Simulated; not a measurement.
Kinetic energies: the exact non-interacting value of the Kohn-Sham orbitals and orbital-free approximations, in hartree. Species: Rn [Rn]; Cl2+ [Ne] 3s2 3p3. Calculated with a radial shooting solver on a logarithmic mesh with Libxc functionals: non-relativistic Kohn-Sham, LDA (Slater exchange, Perdew-Wang correlation), spin-polarised, spherical densities, point nucleus. Every spin shell is full or empty, so the densities are truly spherical. Functionals are evaluated on that one density, not self-consistently.

functional           Rn     Cl2+
exact           21854.7  456.472
Thomas-Fermi      20872   423.68
von Weizsacker   7544.4   272.66
TF + vW           28417   696.34
TF + vW/9         21710   453.97
TF + vW/5         22381   478.21
LC94              21862   457.18
APBEK             21867   457.74
revAPBEK          21896   459.33
Perdew 92         21712   454.03
Pearson           21679   449.60
LKT               25237   593.25
PG1               24489   567.06
DePristo-Kress    21813   456.76

Of two timed runs behind this, the shorter took 0.19 s of wall time and the longer 0.43 s, on one thread (processor not recorded).
